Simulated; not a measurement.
Consider the formal exchange of groups at a Zn–N bond: `B[N](C)[ZnH]` + CH₃OH → `O[CH2][ZnH]` + `BNC`.

Isolated molecules relaxed with PBE0-D4/def2-TZVP; ΔE leaves out vibrations. CBS: MP2 limit from def2 TZ/QZ plus the TZ coupled-cluster correction, frozen cores. This one scheme is used for every species. DFT in def2-TZVPP. B3LYP here is the variant with VWN-RPA as its local correlation; programs differ in this. Scalar relativity is left out up to krypton. Each species was taken in one conformer, which may not be the lowest.

`B[N](C)[ZnH]`:

```xyz
10

B    -1.015   -0.861    0.406
N     0.021   -0.002    0.079
C     0.263    0.472   -1.266
Zn    0.962    0.385    1.623
H    -1.128   -1.196    1.566
H    -1.790   -1.274   -0.418
H    -0.482    0.058   -1.953
H     0.207    1.563   -1.325
H     1.254    0.176   -1.626
H     1.709    0.679    2.915
```

CH₃OH:

```xyz
6

C    -0.134   -0.240    0.226
O     0.024    1.020   -0.384
H    -0.896   -0.128    0.998
H     0.788   -0.591    0.707
H    -0.475   -1.007   -0.480
H     0.693    0.946   -1.067
```

`O[CH2][ZnH]`:

```xyz
7

O    -0.078   -0.041   -1.505
C     0.448   -0.375   -0.214
Zn   -0.695    0.261    1.266
H    -0.003    0.907   -1.625
H     1.495   -0.057   -0.122
H     0.471   -1.469   -0.182
H    -1.637    0.774    2.381
```

`BNC`:

Cartesian coordinates in Å:
```
B -0.879 -0.780 0.775
N 0.040 0.210 0.480
C 0.638 0.484 -0.806
H -1.246 -1.511 -0.101
H -1.282 -0.878 1.898
H 0.351 0.826 1.215
H 0.247 -0.224 -1.536
H 0.405 1.496 -1.150
H 1.727 0.378 -0.774
```

(1) Is it downhill or uphill in electronic energy at CCSD(T)/CBS, and by how much? (Estimate.)

(2) What do these levels give: PBE-D4, r2SCAN-D4, ωB97M-V, r2SCAN, PBE0, B3LYP, HF/def2-TZVPP, MP2/def2-TZVPP, CCSD(T)/def2-TZVPP, MP2/def2-QZVPP, SCS-MP2/def2-QZVPP, CCSD/CBS(def2)? (Estimate.)

Largest T1 diagnostic among the species: 0.016.

## Answers

(1) The calculation gave: Uphill: ΔE = +64.4 kJ/mol.

(2) Computed: PBE-D4 51.7, r2SCAN-D4 60.5, ωB97M-V 57.6, r2SCAN 59.8, PBE0 54.9, B3LYP 53.2, HF/def2-TZVPP 67.9, MP2/def2-TZVPP 71.1, CCSD(T)/def2-TZVPP 68.1, MP2/def2-QZVPP 69.4, SCS-MP2/def2-QZVPP 68.7, CCSD/CBS(def2) 63.7 kJ/mol.

From PBE to PBE0 (25 % exact exchange), in def2-TZVPP and without D4, ΔE moves by +5.6 kJ/mol. The D4 term adds +3.9 kJ/mol with B3LYP and +2.1 kJ/mol with PBE0; it sums over pairs of atoms, weighted by their polarisabilities, and B3LYP, whose exchange is more repulsive, gets the larger term.

Wall times of runs on species here (6 to 10 atoms): PBE0-D4/def2-TZVPP single point (4 runs), 0.85 to 3 s each on 2 to 4 threads; r2SCAN-D4/def2-TZVPP single point (4 runs), 1.5 to 5.5 s each on 2 to 4 threads; MP2/def2-QZVPP single point, 4.6 s on 4 threads; wB97M-V/def2-TZVPP single point (4 runs), 3 to 13 s each on 2 to 4 threads; PBE0-D4/def2-TZVP relaxation (4 runs), 4.7 to 22 s each on 2 to 4 threads; CCSD(T)/def2-QZVPP single point, 87 s on 2 threads. They ran on various AMD EPYC and Arm Neoverse processors (where recorded). Some hosts were shared with other jobs. The program was a development build.
